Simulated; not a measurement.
One molecule, several partners

N₂ beside different partners, each pair relaxed from a docking trial to one local arrangement, named by its closest contact against the van der Waals radii; a more strongly bound one may exist. Pairs that react, share a proton or have a doubtful reference are left out. Counterpoise interaction energies from the frozen fragments; negative means bound. Gas-phase electronic energies, without zero-point energy, by CCSD(T) at an estimated basis limit (MP2 extrapolated from triple and quadruple zeta, plus CCSD(T) − MP2 in triple zeta); the program, def2-TZVPPD and QZVPPD, frozen cores, on PBE0-D4/def2-TZVP (TZVPD for anions) structures. Extrapolation: Hartree–Fock as exp(−7.88 √X), correlation as X^−2.97.

```json
{"partner": "Cl⁻", "closest contact, atom of N₂ first (Å)": "N···Cl 3.61", "Hartree–Fock limit (kcal/mol)": "-0.76", "interaction energy (kcal/mol)": "-2.07"}
{"partner": "SO₂", "closest contact, atom of N₂ first (Å)": "N···S 3.32", "Hartree–Fock limit (kcal/mol)": "-0.04", "interaction energy (kcal/mol)": "-1.02"}
{"partner": "CH₄O (SMILES CO)", "closest contact, atom of N₂ first (Å)": "N···H 2.36", "Hartree–Fock limit (kcal/mol)": "-0.03", "interaction energy (kcal/mol)": "-1.28"}
{"partner": "Si₂H₆ (SMILES [SiH3][SiH3])", "closest contact, atom of N₂ first (Å)": "N···Si 3.68", "Hartree–Fock limit (kcal/mol)": "0.56", "interaction energy (kcal/mol)": "-0.74"}
{"partner": "HF", "closest contact, atom of N₂ first (Å)": "N···H 2.03", "Hartree–Fock limit (kcal/mol)": "-0.89", "interaction energy (kcal/mol)": "?"}
{"partner": "GeH₄", "closest contact, atom of N₂ first (Å)": "N···Ge 3.67", "Hartree–Fock limit (kcal/mol)": "0.31", "interaction energy (kcal/mol)": "-0.58"}
```

(1) What is the interaction energy with HF? (An estimate is asked for; the value comes from the calculation.)

The T1 diagnostic stays at or below 0.021. The filled d shells of Ge are correlated in sets not built for that, so values that involve them are less sure.

For scale, one of the runs: CCSD(T)/def2-TZVPPD, 272 basis functions, launched by `dft run in.yaml --threads 4 --pin off --events-out ev --progress --plain --max-ram 9574MiB`. Time: 120 s of wall clock on 4 CPU threads of an Arm Neoverse V1; the host was shared. Peak host memory: 6.7 GiB.

Results:

(1) Computed: -2.29 kcal/mol. It counts from the two fragments frozen as in the pair.
